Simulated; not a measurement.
Reactions of CH₈BNSi₂, SMILES `C[SiH2]B1N[SiH2]1`.

Calculated with an electronic-structure code (gas phase, PBE0-D4/def2-TZVP geometries, no zero-point term in ΔE). CCSD(T)/CBS adds triple-zeta CCSD(T) − MP2 to the extrapolated MP2 energy (def2 sets, frozen cores). This one scheme is used for every species. DFT in def2-TZVPP. def2 core potentials past Kr. For Te, Ti outer-core shells are correlated without core-valence functions, which leaves a few kJ/mol of doubt a bond. Scalar relativity is left out up to krypton. Each species was taken in one conformer, which may not be the lowest.

```tsv
reaction	CCSD(T)/CBS(def2) (kJ/mol)
`C[SiH2]B1N[SiH2]1` + H₂Te → `[TeH]B1N[SiH2]1` + `C[SiH3]`	-63
`C[SiH2]B1N[SiH2]1` → `CB1N[SiH2]1` + `[SiH2]`	?
`C[SiH2]B1N[SiH2]1` + `CN[SiH3]` → `C[SiH2]N(C)[SiH3]` + `B1N[SiH2]1`	-63
`C[SiH2]B1N[SiH2]1` + `O[SiH3]` → `[SiH3]OB1N[SiH2]1` + `C[SiH3]`	-112
`C[SiH2]B1N[SiH2]1` + H–F → `FB1N[SiH2]1` + `C[SiH3]`	-113
`C[SiH2]B1N[SiH2]1` + `FB(F)Cl` → `ClB1N[SiH2]1` + `C[SiH2]B(F)F`	14
`C[SiH2]B1N[SiH2]1` + `COC(F)F` → `C[SiH2]OC(F)F` + `CB1N[SiH2]1`	?
`C[SiH2]B1N[SiH2]1` + `OCO` → `C[SiH2]OCO` + `B1N[SiH2]1`	-94
`C[SiH2]B1N[SiH2]1` + `[SH][Ti]([Cl])([Cl])[Cl]` → `C[SiH2][S][Ti]([Cl])([Cl])[Cl]` + `B1N[SiH2]1`	-89
`C[SiH2]B1N[SiH2]1` → `B1N[SiH2]1` + `C[SiH]`	?
```

(1) Fill in the missing values. (Estimate.)

Largest T1 diagnostic: 0.026, for `[SH][Ti]([Cl])([Cl])[Cl]`, so its coupled-cluster energy is less sure.

Answers

(1) The program gave: `C[SiH2]B1N[SiH2]1` → `CB1N[SiH2]1` + `[SiH2]`: +225.0 kJ/mol; `C[SiH2]B1N[SiH2]1` + `COC(F)F` → `C[SiH2]OC(F)F` + `CB1N[SiH2]1`: -191.4 kJ/mol; `C[SiH2]B1N[SiH2]1` → `B1N[SiH2]1` + `C[SiH]`: +231.2 kJ/mol.

Wall times of runs on species here (2 to 16 atoms): PBE0-D4/def2-TZVPP single point (23 runs), 0.15 to 8.6 s each on 2 to 4 threads, plus one NVIDIA H100 GPU for 2 of the runs; PBE0-D4/def2-TZVP vibrational analysis (17 runs), 0.9 s to 3.7 min each on 2 to 4 threads, plus one NVIDIA H100 GPU for 3 of the runs. They ran on various AMD EPYC and Arm Neoverse processors (where recorded). Some hosts and some GPUs were shared with other jobs. The program was a development build.
